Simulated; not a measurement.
`C[O][Zn][NH2]` + H₂ → `[NH2][ZnH]` + CH₃OH at 400 K and 1 bar (hydrogenolysis of a Zn–O bond).

Program: an electronic-structure code. Geometries: PBE0-D4/def2-TZVP. ΔE: electronic, gas phase. CCSD(T)/CBS is the MP2 limit (def2-TZVPP, def2-QZVPP) plus CCSD(T) − MP2 in def2-TZVPP, frozen cores. This one scheme is used for every species. Scalar relativity is left out up to krypton. One conformer a species, not always the lowest.

```json
{"species": "`C[O][Zn][NH2]`", "CCSD(T)/CBS energy (Eh)": "-1949.32671", "H − E (kJ/mol)": "204.4", "S (J/(mol·K))": "371.5"}
{"species": "H₂", "CCSD(T)/CBS energy (Eh)": "-1.17544", "H − E (kJ/mol)": "38.0", "S (J/(mol·K))": "139.0"}
{"species": "`[NH2][ZnH]`", "CCSD(T)/CBS energy (Eh)": "-1834.88092", "H − E (kJ/mol)": "99.5", "S (J/(mol·K))": "279.2"}
{"species": "CH₃OH", "CCSD(T)/CBS energy (Eh)": "-115.61712", "H − E (kJ/mol)": "151.2", "S (J/(mol·K))": "252.6"}
```

H − E and S are ideal-gas, rigid-rotor, harmonic terms from PBE0-D4/def2-TZVP, for one conformer and one mirror image of each species. For small species the MP2-based limit differs from directly extrapolated CCSD(T) by up to some mEh (0.8 for H₂); such offsets cancel only in part. 1 Eh = 2625.50 kJ/mol, R = 8.31446 J/(mol·K).

Problem. By hand: ΔE, ΔH, ΔS and ΔG.

Solution. ΔE = (-1834.88092) + (-115.61712) − (-1949.32671) − (-1.17544) = 0.00411 Eh = 10.8 kJ/mol. Δ(H − E) = 99.5 + 151.2 − 204.4 − 38.0 = 8.3, so ΔH = 19.1 kJ/mol. ΔS = 279.2 + 252.6 − 371.5 − 139.0 = 21.3 J/(mol·K). ΔG = 19.1 − 400 × (21.3)/1000 = 10.6 kJ/mol.

Problem. By hand: the equilibrium constant, and the temperature at which ΔG would vanish if ΔH and ΔS stayed fixed.

Solution. log₁₀ K = −ΔG/(RT ln 10) = -1.4. ΔG = 0 at ΔH/ΔS = 897 K.

TΔS isn't small against ΔH here. A doubt of 5 kJ/mol in ΔE shifts log₁₀ K by 0.7 here. Other conformers and mirror images would add mixing entropy, several J/(mol·K) or more a flexible species. These are equilibria of isolated gas molecules and say nothing of rates. Largest T1 diagnostic: 0.016 (customary marks: 0.02 for closed shells, 0.045 for open ones).

Wall times of runs on species here (2 to 9 atoms): PBE0-D4/def2-TZVPP single point (4 runs), 0.05 to 1.3 s each on 2 to 4 threads; CCSD(T)/def2-TZVPP single point (2 runs), 0.1 to 6.5 s each on 2 threads; PBE0-D4/def2-TZVP relaxation (4 runs), 0.15 to 14 s each on 2 to 4 threads; PBE0-D4/def2-TZVP vibrational analysis (4 runs), 0.15 to 45 s each on 2 to 4 threads; CCSD(T)/def2-QZVPP single point (2 runs), 0.15 to 87 s each on 2 threads. The processor was AMD EPYC 9R45 (where recorded). Some hosts were shared with other jobs. The program was a development build.
